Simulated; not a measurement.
Species: the sulfur ion S3+. Configuration: [He] 2s2 2p5.75 3s2 3p1 4f0.25 (fractional occupations, a model configuration). Method: Dirac Kohn-Sham, PW91, spin-unpolarised, spherical densities, point nucleus; open shells fill j = l - 1/2 first; computed with a radial shooting solver on a logarithmic mesh with Libxc functionals.

Radial electron density D(r) = 4 pi r^2 rho(r):

r (bohr),D(r) (e/bohr)
0.004107,0.5198
0.004705,0.6681
0.005348,0.8439
0.006127,1.078
0.007019,1.373
0.008042,1.741
0.009213,2.197
0.01056,2.757
0.01209,3.439
0.01374,4.206
0.01575,5.169
0.01804,6.293
0.02067,7.582
0.02368,9.025
0.02713,10.60
0.03108,12.24
0.03533,13.80
0.04047,15.37
0.04637,16.74
0.05312,17.77
0.06086,18.33
0.06973,18.34
0.07989,17.77
0.0908,16.75
0.104,15.33
0.1192,13.83
0.1365,12.57
0.1564,11.88
0.1792,11.97
0.2053,12.86
0.2334,14.22
0.2674,15.80
0.3063,16.97
0.3509,17.24
0.4021,16.30
0.4606,14.21
0.5278,11.34
0.5998,8.454
0.6872,5.774
0.7873,3.888
0.902,2.890
1.033,2.574
1.184,2.569
1.356,2.517
1.542,2.252
1.766,1.751
2.024,1.169
2.318,0.6695
2.656,0.3381
3.043,0.1655
3.486,0.09507
3.963,0.07248
4.54,0.06238
5.201,0.05082
5.959,0.03586
6.827,0.02151
7.822,0.01063
8.961,0.003899
10.18,0.001090
11.67,0.0002009

D(r) has 3 maxima, at r = 0.0654, 0.340, 1.22 bohr, and minima at 0.165, 1.09 bohr, inside which lie 2.19, 10.28 electrons.

Cost: the run behind this needed 0.13 s of wall time on one thread (processor not recorded).
